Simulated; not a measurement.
Correlation energies from several functionals, in hartree. Species: Am+ [Rn] 5f7 7s1; Cl2+ [Ne] 3s2 3p3; K [Ar] 4s1; In2+ [Kr] 4d10 5s1. All-electron calculation, non-relativistic Kohn-Sham, exchange-only PBE, spin-polarised, spherical densities, point nucleus. Program: a radial shooting solver on a logarithmic mesh with Libxc functionals. Every spin shell is full or empty, so the densities are truly spherical. Functionals are evaluated on that one density, not self-consistently.

| functional | Am+ | Cl2+ | K | In2+ |
|---|---|---|---|---|
| PW92 | -9.9770 | -1.1947 | -1.4876 | -4.5645 |
| VWN5 | -10.017 | -1.2009 | -1.4945 | -4.5849 |
| PZ | -9.9805 | -1.1886 | -1.4851 | -4.5620 |
| Chachiyo | -9.8664 | -1.1707 | -1.4615 | -4.5047 |
| PBE | -5.9471 | -0.55292 | -0.72932 | -2.5386 |
| PBEsol | -6.6361 | -0.65007 | -0.84768 | -2.8712 |
| LYP | -5.1298 | -0.60570 | -0.78087 | -2.4145 |
| P86 | -6.6687 | -0.63036 | -0.83258 | -2.8722 |
| PW91 | -6.3704 | -0.61141 | -0.79779 | -2.7445 |
| AM05 | -9.4365 | -1.0830 | -1.3523 | -4.2533 |
| OP (B88) | -5.0423 | -0.57919 | -0.75194 | -2.3496 |
| TPSS | -5.9429 | -0.55909 | -0.73217 | -2.5392 |
| revTPSS | -5.9880 | -0.57296 | -0.74956 | -2.5679 |
| r2SCAN | -6.0223 | -0.55788 | -0.72855 | -2.5432 |
| Tao-Mo | -5.8317 | -0.50693 | -0.67379 | -2.4526 |

Time and hardware: 4 timed runs behind this took 0.1 to 0.31 s of wall time each, on one thread (processor not recorded).
